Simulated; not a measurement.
Fr4+, 83 electrons, occupied as [Xe] 4f14 5d9 6s2 6p3 6d1 (not the ground configuration). Method: Dirac Kohn-Sham, RPBE, spin-unpolarised, spherical densities, finite nucleus; open shells fill j = l - 1/2 first; Fermi nuclear charge, rms radius 5.6951 fm; computed with a radial shooting solver on a logarithmic mesh with Libxc functionals.

Unscreened Slater integrals over Kohn-Sham orbitals (hartree). Large and small components are both included. Empty in this configuration: 6d5/2.

\begin{tabular}{lr}
integral & value \\ \hline
F0(6d3/2,6d3/2) & 0.34537 \\
F2(6d3/2,6d3/2) & 0.18844 \\
F0(6d3/2,6p3/2) & 0.38401 \\
F2(6d3/2,6p3/2) & 0.19641 \\
G1(6d3/2,6p3/2) & 0.22468 \\
G3(6d3/2,6p3/2) & 0.14305 \\
F0(6d3/2,6p1/2) & 0.39441 \\
G1(6d3/2,6p1/2) & 0.18823 \\
F0(6d3/2,6s1/2) & 0.40407 \\
G2(6d3/2,6s1/2) & 0.11569 \\
F0(6d3/2,6d5/2) & 0.34110 \\
F2(6d3/2,6d5/2) & 0.18596 \\
G2(6d3/2,6d5/2) & 0.18566 \\
G4(6d3/2,6d5/2) & 0.12672 \\
F0(6p3/2,6p3/2) & 0.44780 \\
F2(6p3/2,6p3/2) & 0.24736 \\
F0(6p3/2,6p1/2) & 0.46768 \\
G2(6p3/2,6p1/2) & 0.24816 \\
F0(6p3/2,6s1/2) & 0.48670 \\
G1(6p3/2,6s1/2) & 0.29813 \\
F0(6p3/2,6d5/2) & 0.37752 \\
F2(6p3/2,6d5/2) & 0.19007 \\
G1(6p3/2,6d5/2) & 0.21032 \\
G3(6p3/2,6d5/2) & 0.13438 \\
F0(6p1/2,6p1/2) & 0.49205 \\
F0(6p1/2,6s1/2) & 0.51586 \\
G1(6p1/2,6s1/2) & 0.35457 \\
F0(6p1/2,6d5/2) & 0.38720 \\
G3(6p1/2,6d5/2) & 0.11189 \\
F0(6s1/2,6s1/2) & 0.54499 \\
F0(6s1/2,6d5/2) & 0.39621 \\
G2(6s1/2,6d5/2) & 0.10314 \\
F0(6d5/2,6d5/2) & 0.33705 \\
F2(6d5/2,6d5/2) & 0.18388 \\
F4(6d5/2,6d5/2) & 0.12551 \\
\end{tabular}

Timing: the run behind this needed 0.17 s on one thread (processor not recorded).
